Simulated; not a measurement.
Values are calculated unless marked as measured or tabulated.
S V, 12 electrons, occupied as [Ne] 3s2 (the NIST ground configuration).

Code: a radial shooting solver on a logarithmic mesh with Libxc functionals. Model: scalar-relativistic Kohn-Sham, exchange-only r2SCAN, spin-unpolarised, spherical densities, finite nucleus; meta-GGA in the generalised Kohn-Sham scheme; Fermi nuclear charge, rms radius 3.2611 fm.

Energy parts (Ry):
part                   energy
total              -788.99528
kinetic             793.08219
electron-nucleus  -1830.69538
Hartree             295.79976
exchange            -47.18184

Orbitals (lengths in bohr, moments of r in powers of bohr; r(max) is where P^2 peaks):
orbital,occ.,eigenvalue (Ry),r(max),<r^4>
1s,2,-182.3508,0.06331,0.0004135
2s,2,-20.23501,0.3869,0.1298
2p,6,-16.01124,0.3254,0.1234
3s,2,-4.79562,1.315,9.450

The highest occupied level is 3s at -65.248 eV. The density falls to 0.001 e/bohr^3 at r = 2.81 bohr. Summed over all electrons, <r^2> = 6.985 bohr^2, which gives a Langevin (diamagnetic) susceptibility term of -5.53 x 10^-6 cm^3/mol. The electron density at the nucleus is 2961 e/bohr^3 (large components only). For comparison, the ionisation energy in NIST's Atomic Spectra Database is 72.595 eV (measured). In exact Kohn-Sham theory the highest level is minus the ionisation energy, but local and semilocal functionals leave it too shallow, through self-interaction and a potential that decays too fast; potentials with the right tail come closer.

Cost: the run behind this took 0.07 s on one thread (processor not recorded).
